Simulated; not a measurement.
Isomers of CH3FOSSi, relaxed with PBE0-D4/def2-TZVP; electronic energies, one conformer each and not always the lowest. Functionals use def2-TZVPP; CBS adds triple-zeta CCSD(T) − MP2 to the MP2 limit of def2-TZVPP and def2-QZVPP.

(1) Order them by energy at frozen-core CCSD(T)/CBS, lowest first. (Estimate.)
A. `O[C@@H]1S[Si@H]1F`
B. `O[Si@H]1S[C@H]1F`
C. `OC1(F)[SiH2]S1`
D. `O[Si]1(F)CS1`

(2) How do HF/CBS(def2), B3LYP, r2SCAN-D4, MP2/CBS(def2) place them (kcal/mol, against `O[Si]1(F)CS1`)? (Best estimate.)

Results:

(1) D (0.0 kcal/mol), A (45.7 kcal/mol), B (55.5 kcal/mol), C (93.9 kcal/mol).

(2) Computed: 
| isomer | HF/CBS(def2) | B3LYP | r2SCAN-D4 | MP2/CBS(def2) |
| --- | --- | --- | --- | --- |
| `O[Si@H]1S[C@H]1F` | 57.6 | 52.4 | 53.2 | 57.5 |
| `O[C@@H]1S[Si@H]1F` | 48.1 | 43.1 | 44.2 | 47.3 |
| `OC1(F)[SiH2]S1` | 97.2 | 89.3 | 89.7 | 97.6 |

B3LYP here is the variant with VWN-RPA as its local correlation; programs differ in this.

Wall times of runs on species here (8 atoms): PBE0-D4/def2-TZVPP single point (4 runs), 3.1 to 4.6 s each; PBE0-D4/def2-TZVP vibrational analysis (4 runs), 2 to 3.1 min each. They ran on 2 threads of various AMD EPYC and Arm Neoverse processors. The hosts were shared, and the program was a development build.
